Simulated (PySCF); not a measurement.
Match the calculated data to a structure.

All candidates are C5H12OSi.

* UV, strongest line: among the 8 lowest singlet transitions: S2 at 7.74 eV (160 nm, f = 0.058) [TDDFT CAM-B3LYP/def2-SVPD]
* Polarisability: 87.2 au [CAM-B3LYP/def2-SVPD]
* Dipole: 1.32 D [CAM-B3LYP/def2-SVPD]
* Rotational structure: rotational constants A, B, C: 3.635, 1.661, 1.273 GHz [GFN2-xTB]
* Triplet: lowest triplet excitation (Tamm–Dancoff): 7.01 eV [TDA CAM-B3LYP/def2-SVPD]
* UV, first state: lowest singlet excitation: 7.18 eV (173 nm, f = 0.011) [TDDFT CAM-B3LYP/def2-SVPD]

Gas-phase values; electronic properties from PySCF, density fitting. Levels stand in brackets. The structure is a single GFN2-xTB conformer in the gas phase; no vibrational or solvent corrections.

Question: Which candidate is it?
A. `C=CCCC[SiH2]O`
B. `CCC[C@H]1OC[SiH2]1`
C. `C[Si]1(C)CCCO1`
D. `CC[C@H]1C[Si@H](O)C1`
E. `C[SiH]1CCOCC1`

Answer: E. It is `C[SiH]1CCOCC1`. Numbering: `[CH3:1][SiH:2]1[CH2:3][CH2:4][O:5][CH2:6][CH2:7]1`. Its formula, C5H12OSi, gives 1 degree of unsaturation: 1 ring and 0 π bonds in the structure found. The optimised geometry has point group Cs and is an asymmetric top.

The others, at the same levels:
- `C=CCCC[SiH2]O` fails: its computed lowest triplet excitation (Tamm–Dancoff) is 4.50 eV (against 7.01 eV), strongest line among the 8 lowest singlet transitions is S2 at 7.38 eV (168 nm, f = 0.217) (against S2 at 7.74 eV) and smallest rotational constant is 0.944 GHz (against 1.273 GHz).
- `CCC[C@H]1OC[SiH2]1` fails: its computed lowest singlet excitation is 6.25 eV (198 nm, f = 0.002) (against 7.18 eV), lowest triplet excitation (Tamm–Dancoff) is 5.94 eV (against 7.01 eV) and strongest line among the 8 lowest singlet transitions is S4 at 7.07 eV (175 nm, f = 0.086) (against S2 at 7.74 eV).
- `CC[C@H]1C[Si@H](O)C1` fails: its computed lowest singlet excitation is 6.72 eV (185 nm, f = 0.006) (against 7.18 eV), lowest triplet excitation (Tamm–Dancoff) is 6.47 eV (against 7.01 eV) and rotational constant A is 5.829 GHz (against 3.635 GHz).
- `C[Si]1(C)CCCO1` fails: its computed strongest line among the 8 lowest singlet transitions is S6 at 8.27 eV (150 nm, f = 0.078) (against S2 at 7.74 eV), static isotropic polarisability is 84.6 au (against 87.2 au) and rotational constant A is 3.093 GHz (against 3.635 GHz).

Each candidate is one conformer, not necessarily the lowest. Dipoles, sizes and rotational constants follow the conformer. The torsions of the flexible species, by atom-mapped SMILES:
- `[CH3:1][CH2:2][CH2:3][C@H:4]1[O:5][CH2:6][SiH2:7]1`: C1–C2–C3–C4 -177°, C2–C3–C4–O5 65°
- `[CH3:1][CH2:2][C@H:3]1[CH2:4][Si@H:5]([OH:6])[CH2:7]1`: C1–C2–C3–C4 178°, H–O6–Si5–C4 -45°

The conformers of `C[SiH]1CCOCC1`, `C=CCCC[SiH2]O` and `C[Si]1(C)CCCO1` aren't listed.

Timing: 5 timed runs behind this (TDDFT CAM-B3LYP/def2-SVPD; inputs of 19 atoms) took 62 s to 2.1 min of wall time each (median 78 s), on one thread of various Arm Neoverse and Intel Xeon processors. The hosts were shared with other jobs, which can slow a run.
